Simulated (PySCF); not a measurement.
## Rf⁸⁹⁺: ionisation energy

Rf⁸⁹⁺ [Ne] 3s2 3p3 [3p1/2^2 3p3/2^1, M_J = 3/2] → Rf⁹⁰⁺ [Ne] 3s2 3p2 [3p1/2^2, M_J = 0], as a difference of total energies. Calculation: PySCF 2.14, in an even-tempered Gaussian basis (17 s from 41 bohr⁻², ratio 2.4; 15 p from 53 bohr⁻², ratio 2.4; 4 d from 180 bohr⁻², ratio 2.6; 4 f from 260 bohr⁻², ratio 2.6); the two-component X2C-1e Hamiltonian. Correlated levels: 1s2 frozen; the 50 highest virtual spinors dropped. "Screened" scales the spin-orbit matrix elements by Boettger's factors to mimic the two-electron term; Breit and QED terms are absent.

```
                    method  ionisation energy (eV)
           GHF (spin-free)                 14114.0
          GMP2 (spin-free)                 14114.9
 GHF (screened spin-orbit)                 13585.4
GMP2 (screened spin-orbit)                 13586.3
```

Breit and QED terms and the two-electron picture change are absent.

The spin-free rows relax to the high-spin LS determinant and lack the spin-orbit shift.

The labels give the starting determinants; with spin-orbit coupling the two ends relaxed to ⟨J²⟩ = 3.75, ⟨L²⟩ = 2.77, ⟨S²⟩ = 1.56 and ⟨J²⟩ = 0.00, ⟨L²⟩ = 1.41, ⟨S²⟩ = 1.41.

For comparison: 13600 ± 300 eV (theoretical estimate listed by NIST; NIST Atomic Spectra Database, ionization energies).
